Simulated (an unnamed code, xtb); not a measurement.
Isomers of C2H8BBrSi in order of energy

4 gas-phase structures of C2H8BBrSi, from a drawn sample of its isomers (lower ones may exist). Each was relaxed with GFN2-xTB; where two conformers were screened, the lower at r2SCAN-D4/def2-SVP//GFN2-xTB is listed:

A. `B[C@@H](Br)[SiH2]C`, a singlet
B. `BC[Si@@H](C)Br`, a singlet
C. `B[Si](C)(C)Br`, a singlet
D. a singlet given by its coordinates

D (Å):

```xyz
13

C    -0.3626   -0.3406   -0.4116
C    -2.0902   -0.3562    2.1847
B     0.5564    0.8483    0.0248
Br    1.1440   -1.1688    0.6023
Si   -2.0299   -0.8441    0.3568
H     1.3485    1.2726   -0.7311
H     0.3036    1.4471    1.0017
H    -0.2479   -0.7097   -1.4283
H    -2.1630   -2.2997    0.2104
H    -3.0387   -0.1337   -0.4396
H    -1.9694    0.7163    2.3126
H    -3.0422   -0.6346    2.6269
H    -1.3064   -0.8487    2.7555
```

Close contacts (Å): C1–B3 1.56, C1–Br4 2.00, C1–Si5 1.90, C2–Si5 1.89, B3–Br4 2.18, C1–H8 1.09, C2–H11 1.09, C2–H12 1.09, C2–H13 1.09, B3–H6 1.17, B3–H7 1.17, Si5–H9 1.47, Si5–H10 1.47.

Task: Which do you expect lowest at r2SCAN-D4/def2-SVP//GFN2-xTB, and how would the others follow?

Result: Calculated order at r2SCAN-D4/def2-SVP//GFN2-xTB: B (0.0), C (49.2), D (157.1), A (160.9) kJ/mol. Less than 1 kcal/mol parts D and A, so the order within that pair means little.

Energies above the lowest of each column, in kJ/mol; the last columns are at r2SCAN-D4/def2-SVP geometries and were run for some of them only (a dash: not run or not comparable):

```
structure  GFN2-xTB  HF/STO-3G  r2SCAN-D4/def2-SVP//GFN2-xTB  r2SCAN-D4/def2-SVP  CCSD(T)/def2-SVP + ΔMP2/def2-TZVPP
        B       0.0        0.0                           0.0                 0.0                                 0.0
        C      54.7       33.1                          49.2                31.2                                37.9
        D     126.0      143.3                         157.1               155.6                               149.8
        A     131.9      157.2                         160.9                   –                                   –
```

Every level run on B puts it lowest or level with the lowest. Some further structures that were screened fall inside this span and aren't listed. Flexible structures stand in one conformer each, not always the lowest. Frequencies (GFN2-xTB) were run for B, C, D alone. ΔMP2 is the change of the MP2 energy from the smaller to the larger basis.

Over these structures GFN2-xTB departs from r2SCAN-D4/def2-SVP//GFN2-xTB by 16.4 kJ/mol on average once a common shift is removed. The r2SCAN-D4/def2-SVP//GFN2-xTB energy: about 2.7 s on a shared host (unnamed code, xtb 6.7.1).

Hardware used for the timed runs behind this: 2 threads of AMD EPYC 7R43 (Zen 3). The machines were shared, and the unnamed code was a development build.
